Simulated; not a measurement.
Total energies of (Me2In-mu-CCH)2 (C₈H₁₄In₂) from the program at PBE-D4/def2-TZVP, gas phase (1 Eh = 27.2114 eV = 2625.5 kJ/mol). The reference geometry is relaxed at PBE-D4/def2-SVP.

Cartesian coordinates in Å:
```
In -1.3896 0.3257 0.8094
C -2.7447 1.3999 -0.5031
C -1.2696 -0.4489 2.8337
C 0.6574 1.4535 0.5334
C 1.1154 2.5324 0.9420
In 1.3913 -0.3261 -0.8111
C 1.2533 0.4659 -2.8282
C 2.7705 -1.4103 0.4684
C -0.6443 -1.4647 -0.5193
C -1.1315 -2.5423 -0.8964
H -2.2308 1.5715 -1.4678
H -3.6600 0.8020 -0.6770
H -3.0205 2.3744 -0.0564
H -2.0839 -1.1764 3.0153
H -0.2929 -0.9543 2.9551
H -1.3464 0.3800 3.5635
H 1.5152 3.4748 1.2997
H 0.2476 0.9076 -2.9613
H 1.3987 -0.3435 -3.5693
H 2.0204 1.2488 -2.9829
H 2.9980 -2.4012 0.0304
H 2.2940 -1.5479 1.4574
H 3.7098 -0.8375 0.5908
H -1.5574 -3.4834 -1.2262
```

| state | geometry | energy (Eh) |
| --- | --- | --- |
| charge 0 singlet | reference | -693.12119 |
| charge 1 doublet | reference | -692.82547 |
| charge 1 doublet | relaxed at PBE-D4/def2-SVP | -692.84100 |
| charge -1 doublet | reference | -693.11942 |
| charge -1 doublet | relaxed at PBE-D4/def2-SVP | -693.13504 |
| free In atom (doublet) | – | -190.11735 |
| free C atom (triplet) | – | -37.79597 |
| free H atom (doublet) | – | -0.49962 |

In the def2 sets In takes a core potential; there is no spin–orbit coupling. Single mean-field runs in def2-TZVP are fitted with def2-universal-jkfit.

**Question.** Work out the vertical ionisation energy to the doublet.

**Answer.** E(charge 1 doublet) − E(charge 0 singlet) = -692.82547 − (-693.12119) = 0.29572 Eh = 8.05 eV. For comparison, −ε of the highest occupied level is 6.01 eV at this level, 2.04 eV less.

**Question.** Work out the vertical electron affinity, to the doublet.

**Answer.** E(charge 0 singlet) − E(charge -1 doublet) = -693.12119 − (-693.11942) = -0.00177 Eh = -0.05 eV; so near zero that its sign isn't settled. The basis lacks diffuse functions, which makes affinities too small.

**Question.** Give the fundamental gap IE − EA, the Mulliken electronegativity (IE + EA)/2 and the hardness (IE − EA)/2.

**Answer.** From the values in Eh: IE − EA = 0.29572 − (-0.00177) = 0.29749 Eh = 8.10 eV; (IE + EA)/2 = 4.00 eV; (IE − EA)/2 = 4.05 eV. The HOMO–LUMO gap of the same run is 4.09 eV, 4.01 eV smaller than the fundamental gap.

**Question.** How much does the charge 1 doublet relax, and what is the adiabatic ionisation energy?

**Answer.** Relaxation: -692.82547 − (-692.84100) = 0.01553 Eh = 0.42 eV. Adiabatic ionisation energy: 0.28019 Eh = 7.62 eV, without zero-point energy. 

**Question.** How much does the charge -1 doublet relax, and what is the adiabatic electron affinity?

**Answer.** Relaxation: -693.11942 − (-693.13504) = 0.01562 Eh = 0.43 eV. Adiabatic electron affinity: 0.01385 Eh = 0.38 eV, without zero-point energy. 

**Question.** What is the binding energy per atom against free atoms?

**Answer.** Atoms: 2 × (-190.11735) + 8 × (-37.79597) + 14 × (-0.49962) = -689.59714 Eh. Binding: -689.59714 − (-693.12119) = 3.52405 Eh = 95.89 eV, or 4.00 eV for each of 24 atoms (no zero-point energy, no counterpoise term).

At PBE-D4/def2-TZVP the highest occupied level of the charge -1 doublet lies above zero (up to 2.08 eV). Energy differences put its binding near zero (-0.05 eV; vertical, to the charge 0 singlet, at PBE-D4/def2-TZVP), which leaves it undecided. At PBE-D4/def2-TZVP the highest occupied level of the relaxed charge -1 doublet lies above zero (up to 1.14 eV). By energy differences its removal costs 0.38 eV (each at its own geometry, to the charge 0 singlet, at PBE-D4/def2-TZVP); self-interaction error and the lack of diffuse functions both raise the level.

Time and hardware: 5 timed runs behind this (PBE-D4/def2-TZVP single point; inputs of 24 atoms) took 2.4 to 3.8 s of wall time each (median 2.9 s), on one NVIDIA H100 GPU, with 2 threads of AMD EPYC 7R13. Launch command: `dft run in.yaml --threads 2 --pin off --events-out ev --progress --plain --max-ram 22528MiB --backend cuda --devices 0, --max-vram 18GiB`. The hosts and some GPUs were shared with other jobs. The program was a development build.
